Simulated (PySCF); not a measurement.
**Finite-field polarisability of Pb²⁺ (lead, charge +2)**

[Xe] 4f14 5d10 6s2, closed-shell 1S. Calculation: PySCF 2.14, in aug-cc-pVQZ-PP with ECP60MDF; a scalar-relativistic core potential. Frozen: 5s2 5p6 5d10. Energy changes in a uniform field (μhartree):

```csv
axis,F (au),HF,MP2,CCSD,CCSD(T)
x,0.0036,-100.944,-99.273,-98.188,-98.188
x,0.0072,-403.809,-397.126,-392.792,-392.792
```

Problem. Derive α along x at CCSD(T) from the two fields.

Solution. With ΔE = −αF²/2 − γF⁴/24, α = −(16 ΔE(F) − ΔE(2F))/(6F²) = 15.15 bohr³.

Problem. And the mean polarisability at each level?

Solution. HF 15.58, MP2 15.32, CCSD 15.15, CCSD(T) 15.15 bohr³.
